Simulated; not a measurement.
Reactions of `B[SiH](C)C`.

Isolated molecules relaxed with PBE0-D4/def2-TZVP; ΔE leaves out vibrations. CCSD(T)/CBS is the MP2 limit (def2-TZVPP, def2-QZVPP) plus CCSD(T) − MP2 in def2-TZVPP, frozen cores. This one scheme is used for every species. Functionals use def2-TZVPP. For Br outer-core shells are correlated without core-valence functions, which leaves a few kJ/mol of doubt a bond. Scalar relativity is left out up to krypton. One conformer a species, not always the lowest. Close contacts that the SMILES don't draw, and that count in the energies: H···Al 1.92 Å in `B[S][Al]([F])[F]`.

```json
{"reaction": "`B[SiH](C)C` + `[NH2][AlH2]` → `C[SiH](C)[NH][AlH2]` + BH₃", "ωB97M-V (kcal/mol)": "-20.5", "HF/CBS(def2) (kcal/mol)": "-22.7"}
{"reaction": "`B[SiH](C)C` + `BF` → `B[SiH](C)BF` + CH₄", "ωB97M-V (kcal/mol)": "3.4", "HF/CBS(def2) (kcal/mol)": "5.8"}
{"reaction": "`B[SiH](C)C` + `N[SiH](O)O` → `CN[SiH](O)O` + `B[SiH2]C`", "ωB97M-V (kcal/mol)": "18.8", "HF/CBS(def2) (kcal/mol)": "16.1"}
{"reaction": "`B[SiH](C)C` + HBr → `C[SiH](C)Br` + BH₃", "ωB97M-V (kcal/mol)": "-32.0", "HF/CBS(def2) (kcal/mol)": "-34.8"}
{"reaction": "`B[SiH](C)C` + `BN[SiH2]C` → `BN([SiH2]C)[SiH](C)C` + BH₃", "ωB97M-V (kcal/mol)": "-19.2", "HF/CBS(def2) (kcal/mol)": "-18.0"}
{"reaction": "`B[SiH](C)C` + `[F][Al]([F])[SH]` → `B[S][Al]([F])[F]` + `C[SiH2]C`", "ωB97M-V (kcal/mol)": "-30.1", "HF/CBS(def2) (kcal/mol)": "-24.1"}
{"reaction": "`B[SiH](C)C` + `N=CCl` → `B/N=C\\Cl` + `C[SiH2]C`", "ωB97M-V (kcal/mol)": "-36.6", "HF/CBS(def2) (kcal/mol)": "-34.2"}
{"reaction": "`B[SiH](C)C` + `[SiH3]NC=S` → `C[SiH2]NC=S` + `B[SiH2]C`", "ωB97M-V (kcal/mol)": "-4.7", "HF/CBS(def2) (kcal/mol)": "-2.7"}
{"reaction": "`B[SiH](C)C` + `C=C(N)O` → `BOC(=C)N` + `C[SiH2]C`", "ωB97M-V (kcal/mol)": "-37.3", "HF/CBS(def2) (kcal/mol)": "-37.6"}
{"reaction": "`B[SiH](C)C` + `CCCl` → `BCCCl` + `C[SiH2]C`", "ωB97M-V (kcal/mol)": "-7.9", "HF/CBS(def2) (kcal/mol)": "-7.7"}
```

Problem. Give the CCSD(T)/CBS values in the same order. (An estimate is asked.)

Solution. The program gave: -20.2, 3.0, 19.0, -31.8, -19.0, -30.1, -34.8, -4.3, -36.9, -6.7 kcal/mol.

Largest T1 diagnostic: 0.017, for `[SiH3]NC=S`.

Wall-clock times of runs on species here (2 to 21 atoms): PBE0-D4/def2-TZVPP single point (25 runs), 0.25 to 9 s each on 2 to 4 threads, plus one NVIDIA H100 GPU for one of the runs; CCSD(T)/def2-QZVPP single point (7 runs), 4.6 to 77 s each on 2 threads, plus one NVIDIA H100 GPU for 2 of the runs; PBE0-D4/def2-TZVP relaxation (25 runs), 0.85 s to 2.1 min each on 2 to 4 threads, plus one NVIDIA H100 GPU for one of the runs; PBE0-D4/def2-TZVP vibrational analysis (18 runs), 1.7 s to 3.8 min each on 2 to 4 threads. They ran on various AMD EPYC, Arm Neoverse and Intel Xeon processors (where recorded). Some hosts and some GPUs were shared with other jobs. The program was a development build.
